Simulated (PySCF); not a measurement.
Computed with PBE-D3(BJ)/def2-TZVP // PBE0-D3(BJ)/def2-SVP (PySCF). All species are isolated molecules in the gas phase. One relaxed conformer stands for a flexible species; it need not be the lowest. Excitations are Tamm–Dancoff values on a coarser integration grid. The basis has no diffuse functions, so Rydberg states are missing or too high.

Reference species (SMILES): `o1c(-c2sccc2)ccc1` (O–C–C–S torsion 180°) (neutral, multiplicity 1).

```yaml
S1–T1 gap (TDA): 1.50 eV
S1 oscillator strength: 0.552
```

Changed species: `s1c(ccc1)C1=CC=C[Si]1(F)F` (Si–C–C–S torsion 180°) (E = [Si](F)(F); the reference has E = O).

Q: Predict the effect on the S1–T1 gap (TDA) and S1 oscillator strength.

A: the S1–T1 gap (TDA) drops by 0.08 eV, to 1.42 eV; the S1 oscillator strength drops by 0.191, to 0.361.
